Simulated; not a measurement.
Input (BHLYP/def2-TZVPD):

Input:
```yaml
crystal:
  periodic: [false, false, false]
  atoms:
    - {symbol: B, position_ang: [0.04080847, -0.05580682, 0.09112762]}
    - {symbol: H, position_ang: [-1.00450769, 0.19862766, -0.59340311]}
    - {symbol: H, position_ang: [0.45813034, -0.62650713, 1.02303099]}
    - {symbol: H, position_ang: [0.34233501, 0.70691356, -0.88526598]}
basis:
  gaussian:
    orbitals: def2-TZVPD
hamiltonian:
  xc: {name: BHLYP}
total_charge: 1
magnetization: {spin_polarized: true, initial_magnetization: 1}
output: {forces: true}
```

End of the output:

```
integrals: 0.01 GiB planned
360 factors; their error is unknown
mean field: 0.13 GiB planned
mean field evaluation 1: about -711.3755 eV, gradient 8.7e0 eV
mean field evaluation 2: about -711.8379 eV, gradient 2.6e0 eV
mean field evaluation 4: about -711.8793 eV, gradient 9.2e-2 eV
mean field evaluation 8: about -711.8726 eV, gradient 8.8e-4 eV
mean field -711.87264899 eV, -26.1608373258 hartree, gradient 6.5e-6 eV, S^2 0.755063; 0 other end points of the search recorded, 0 dependent functions left out
the calculation of the forces begins
reference -711.87276248 eV, -26.1608414965 hartree; 4, 3 occupied and 60, 61 virtual orbitals, 360 factors
Total energy: -711.87276248 eV, -26.1608414965 hartree
Atom 0 at     0.040808    -0.055807     0.091128 Å, force    -0.019667     0.026895    -0.043918 eV/Å
Atom 1 at    -1.004508     0.198628    -0.593403 Å, force     0.120193    -0.029557     0.079133 eV/Å
Atom 2 at     0.458130    -0.626507     1.023031 Å, force    -0.066202     0.090533    -0.147832 eV/Å
Atom 3 at     0.342335     0.706914    -0.885266 Å, force    -0.034324    -0.087871     0.112617 eV/Å
Dipole moment:    -0.082560     0.112904    -0.184362 e Å
```
